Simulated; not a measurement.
Breaking the Be1–H2 bond and 1 like it together in BeH2 (SMILES [BeH2]) (multiplicity 1 held, fragments rigid). Energies count from the point at 1.330 Å.
Geometry at that point (charge 0, multiplicity 1):
```xyz
3

Be     0.00000     0.00000     0.00000
H      0.00000     0.00000    -1.33009
H      0.00000     0.00000     1.33009
```

Restricted levels (R-, RO-) in cc, def2 and unpolarised 6-31G sets keep to the state of the molecule at rest. Unrestricted levels (U-) break spin symmetry where that is lower. Active spaces are followed from a long bond inwards. Full CI gives the lowest state of the spin. Levels need not reach the same state.

Frozen-core correlation.

The values were computed with Gaussian orbitals.

The comparison value is 5.987 eV (FCI/cc-pVDZ). Full CI is exact for the correlated electrons in its own basis alone.

Task: Order these levels by the size of their error in the energy at R = 4.256 Å, against full CI in the same basis, smallest first: R-SCS-MP2/cc-pVDZ, FIC-NEVPT4(SD) on CASSCF(4,4)/cc-pVDZ, U-HF/cc-pVDZ, R-CCSD/cc-pVDZ, U-SCS-MP2/cc-pVDZ. Give each level's value less the comparison value.

Result: R-CCSD/cc-pVDZ (0.018 eV), FIC-NEVPT4(SD) on CASSCF(4,4)/cc-pVDZ (0.117 eV), U-SCS-MP2/cc-pVDZ (0.260 eV), U-HF/cc-pVDZ (-0.652 eV), R-SCS-MP2/cc-pVDZ (-2.250 eV)

R-CCSD's small error here should not be relied on: this far out restricted coupled cluster can end too high or turn over, which is a failure of the method and not the bonds' true energy, and R-CCSD(T)/cc-pVDZ at 4.256 Å already falls below full CI (-15.630 against -15.615 hartree).

Doubts at one or more of the structures used: a restricted determinant that unrestricted orbitals would lower (R-SCS-MP2/cc-pVDZ, R-CCSD/cc-pVDZ); a spin-contaminated determinant (U-HF/cc-pVDZ, U-SCS-MP2/cc-pVDZ); other coupled-cluster roots lie near (R-CCSD/cc-pVDZ); T1 above 0.05 (R-CCSD/cc-pVDZ).
